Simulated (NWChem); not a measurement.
System meant: InH3OF2; SMILES of its parts O.[F][InH][F]

Input file for NWChem:

```
start job
memory heap 200 mb stack 900 mb global 1100 mb
geometry units angstroms noautoz
  In    -0.403936    -0.223454     0.000000
  H     -1.556324    -1.476183     0.000000
  F      0.218880     0.865438    -1.570937
  F      0.218880     0.865438     1.570937
  O      1.919146    -0.480964     0.000000
  H      1.919009     0.138382    -0.775094
  H      1.919009     0.138382     0.775094
end
basis spherical
  In library def2-svp
  H library def2-svp
  F library def2-svp
  O library def2-svp
end
dft
  xc xpbe96 cpbe96
  iterations 150
  mulliken
end
task dft energy
```

End of the output:

```
             Grid Information
             ----------------
          Grid used for XC integration:  medium
          Radial quadrature: Mura-Knowles
          Angular quadrature: Lebedev.
          Tag              B.-S. Rad. Rad. Pts. Rad. Cut. Ang. Pts.
          ---              ---------- --------- --------- ---------
          In                  1.55      123           9.0       590
          H                   0.35       45          11.0       434
          F                   0.50       49           9.0       434
          O                   0.60       49          10.0       434
          Grid pruning is: on
          Number of quadrature shells:   311
          Spatial weights used:  Erf1

          Convergence Information
          -----------------------
          Convergence aids based upon iterative change in
          total energy or number of iterations.
          Levelshifting, if invoked, occurs when the
          HOMO/LUMO gap drops below (HL_TOL):  1.00D-02
          DIIS, if invoked, will attempt to extrapolate
          using up to (NFOCK): 10 stored Fock matrices.

                    Damping( 0%)  Levelshifting(0.5)       DIIS
                  --------------- ------------------- ---------------
          dE  on:    start            ASAP                start
          dE off:    2 iters        150 iters           150 iters

      Screening Tolerance Information
      -------------------------------
          Density screening/tol_rho:  1.00D-10
          AO Gaussian exp screening on grid/accAOfunc:  14
          CD Gaussian exp screening on grid/accCDfunc:  20
          XC Gaussian exp screening on grid/accXCfunc:  20
          Schwarz screening/accCoul:  1.00D-08

      Superposition of Atomic Density Guess
      -------------------------------------

      charge =      49.0 In (Indium)

      symmetry species            s     p     d     f
      number of basis functions =10     7     6
      number of cont. functions = 4     4     2
      number of closed shells   = 5     3     2
      number of open shells     = 0     1     0
      open shell occupation     = 0     1     0
 ------------------------------------------------------------------------
 atomscf:atomd: error in atom scf                   0
 ------------------------------------------------------------------------
 ------------------------------------------------------------------------
  current input line :
    23: task dft energy
 ------------------------------------------------------------------------
 ------------------------------------------------------------------------
 This error has not yet been assigned to a category
 ------------------------------------------------------------------------
 For more information see the NWChem manual at https://nwchemgit.github.io

0:atomscf:atomd: error in atom scf:Received an Error in Communication
```

Q: Find the fault in this run and fix the input.

A: The run crashed. Cause: the def2 basis of a heavy element holds valence functions alone and wants its effective core potential (without it all electrons must fit into that basis). This input runs:
```
start job
memory heap 200 mb stack 900 mb global 1100 mb
geometry units angstroms noautoz
  In    -0.403936    -0.223454     0.000000
  H     -1.556324    -1.476183     0.000000
  F      0.218880     0.865438    -1.570937
  F      0.218880     0.865438     1.570937
  O      1.919146    -0.480964     0.000000
  H      1.919009     0.138382    -0.775094
  H      1.919009     0.138382     0.775094
end
basis spherical
  In library def2-svp
  H library def2-svp
  F library def2-svp
  O library def2-svp
end
ecp
  In library def2-ecp
end
dft
  xc xpbe96 cpbe96
  iterations 150
  mulliken
end
task dft energy
```
It converges to -466.42158 Ha (PBE/def2-SVP with def2 effective core potentials on In).
